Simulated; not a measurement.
The mean radii <r> (bohr) of the occupied orbitals of an atom or ion are listed with their occupations. Calculated with a radial shooting solver on a logarithmic mesh with Libxc functionals: Dirac Kohn-Sham, relativistic LDA (MacDonald-Vosko exchange, VWN5 correlation), spin-unpolarised, spherical densities, finite nucleus; Fermi nuclear charge, rms radius of each element as measured or else 0.836 A^(1/3) + 0.57 fm.

orbital  occ.      <r>
1s1/2       2  0.01288
2s1/2       2  0.05278
2p1/2       2  0.04246
2p3/2       4  0.05292
3s1/2       2   0.1310
3p1/2       2   0.1218
3p3/2       4   0.1378

Name the element and its charge. Open shells, if any, fill j = l - 1/2 first.

Answer. Z = 96, curium, charge +78: Cm78+ in [Ar]. The 1s radius gives Z: for a bare nucleus <r> = (2 gamma + 1)/(2Z) with gamma = sqrt(1 - (Z/c)^2), 0.01264 bohr for Z = 96, and screening makes it slightly larger (0.01288 here). The occupations add up to 18, and the charge is Z minus that.

The calculation behind this took 0.06 s of wall time on one thread (processor not recorded).
